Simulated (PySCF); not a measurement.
SiH2Cl2, SMILES Cl[SiH2]Cl. Heavy atoms are numbered as in [SiH2:1]([Cl:2])[Cl:3]. Hydrogens are named by the atom that carries them.

Geometry optimised at B3LYP-D3(BJ)/def2-TZVP. The isomer is the one that the SMILES or the coordinates give; other isomers of the formula were not compared.

The numbers are results of PySCF with CAM-B3LYP/def2-TZVPD, not measurements.

Mulliken values depend strongly on the basis, most of all with diffuse functions as here. ESP charges are fitted to the potential on shells at 1.4 to 2.0 van der Waals radii. Atomic charges (e), one atom of each kind:

```json
[
 {"atom": "Si1 (SiH2)", "Mulliken": "0.64", "ESP fit": "0.10", "meta-Löwdin": "0.78", "IAO": "0.89"},
 {"atom": "Cl2", "Mulliken": "-0.23", "ESP fit": "-0.09", "meta-Löwdin": "-0.29", "IAO": "-0.32"},
 {"atom": "H on Si1", "Mulliken": "-0.09", "ESP fit": "0.04", "meta-Löwdin": "-0.10", "IAO": "-0.13"}
]
```
